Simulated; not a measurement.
Reaction (redistribution): `[F][Al]([Cl])[GeH3]` + `FC([SiH3])Br` → `[F][Al]([Cl])[Br]` + `F[CH]([SiH3])[GeH3]`

Computed with an electronic-structure code on PBE0-D4/def2-TZVP structures; ΔE is electronic, products minus reactants. CCSD(T)/CBS adds triple-zeta CCSD(T) − MP2 to the extrapolated MP2 energy (def2 sets, frozen cores). DFT in def2-TZVPP. For Br, Ge outer-core shells are correlated without core-valence functions, which leaves a few kJ/mol of doubt a bond. Scalar relativity is left out up to krypton.

```csv
species,r2SCAN-D4 energy (Eh)
`[F][Al]([Cl])[GeH3]`,-2881.39523
`FC([SiH3])Br`,-3003.94690
`[F][Al]([Cl])[Br]`,-3376.80768
`F[CH]([SiH3])[GeH3]`,-2508.58838
```

(1) Work out ΔE.

Largest T1 diagnostic among the species: 0.012.

Results:

(1) ΔE = (-3376.80768) + (-2508.58838) − (-2881.39523) − (-3003.94690) = -0.05393 Eh = -141.6 kJ/mol. CCSD(T)/CBS gives -147.8 kJ/mol.

In def2-TZVPP, CCSD(T) changes the Hartree–Fock value by +14.6 kJ/mol (the triples alone add +2.9 kJ/mol) and MP2 changes it by +7.0 kJ/mol. From PBE to PBE0 (25 % exact exchange), in def2-TZVPP and without D4, ΔE moves by −11.2 kJ/mol.

Wall-clock times of runs on species here: CCSD(T)/def2-TZVPP single point (4 runs), 2.9 s to 3.6 min each. They ran on 2 to 4 threads of AMD EPYC 7R13 or Arm Neoverse V1 (where recorded), plus one NVIDIA H100 GPU for one of the runs. Some shared hosts and GPUs; development build.
